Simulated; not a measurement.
All-electron atom: Ho III in [Xe] 4f11. Calculated with a radial shooting solver on a logarithmic mesh with Libxc functionals: Dirac Kohn-Sham, HCTH/407, spin-unpolarised, spherical densities, finite nucleus; open shells are shared between the two j in proportion to 2j + 1; Fermi nuclear charge, rms radius 5.2022 fm.

Unscreened Slater integrals over Kohn-Sham orbitals (hartree). Large and small components are both included. Empty in this configuration: 6s1/2.

\begin{tabular}{lr}
integral & value \\ \hline
F0(4f7/2,4f7/2) & 1.1265 \\
F2(4f7/2,4f7/2) & 0.51939 \\
F4(4f7/2,4f7/2) & 0.32291 \\
F6(4f7/2,4f7/2) & 0.23151 \\
F0(4f7/2,4f5/2) & 1.1371 \\
F2(4f7/2,4f5/2) & 0.52503 \\
F4(4f7/2,4f5/2) & 0.32656 \\
G2(4f7/2,4f5/2) & 0.52370 \\
G4(4f7/2,4f5/2) & 0.32577 \\
G6(4f7/2,4f5/2) & 0.23360 \\
F0(4f7/2,5p3/2) & 0.70318 \\
F2(4f7/2,5p3/2) & 0.23770 \\
G2(4f7/2,5p3/2) & 0.12886 \\
G4(4f7/2,5p3/2) & 0.097550 \\
F0(4f7/2,5p1/2) & 0.74392 \\
G4(4f7/2,5p1/2) & 0.11321 \\
F0(4f7/2,6s1/2) & 0.35016 \\
G3(4f7/2,6s1/2) & 0.014915 \\
F0(4f5/2,4f5/2) & 1.1480 \\
F2(4f5/2,4f5/2) & 0.53087 \\
F4(4f5/2,4f5/2) & 0.33035 \\
F0(4f5/2,5p3/2) & 0.70601 \\
F2(4f5/2,5p3/2) & 0.23567 \\
G2(4f5/2,5p3/2) & 0.12526 \\
G4(4f5/2,5p3/2) & 0.095267 \\
F0(4f5/2,5p1/2) & 0.74722 \\
G2(4f5/2,5p1/2) & 0.14742 \\
F0(4f5/2,6s1/2) & 0.35064 \\
G3(4f5/2,6s1/2) & 0.014389 \\
F0(5p3/2,5p3/2) & 0.58676 \\
F2(5p3/2,5p3/2) & 0.31505 \\
F0(5p3/2,5p1/2) & 0.60659 \\
G2(5p3/2,5p1/2) & 0.32163 \\
F0(5p3/2,6s1/2) & 0.33159 \\
G1(5p3/2,6s1/2) & 0.031032 \\
F0(5p1/2,5p1/2) & 0.62921 \\
F0(5p1/2,6s1/2) & 0.33441 \\
G1(5p1/2,6s1/2) & 0.025363 \\
F0(6s1/2,6s1/2) & 0.27150 \\
\end{tabular}

Cost: the run behind this took 0.24 s on one thread of Arm Neoverse N1. The host was shared with other jobs, which can slow a run.
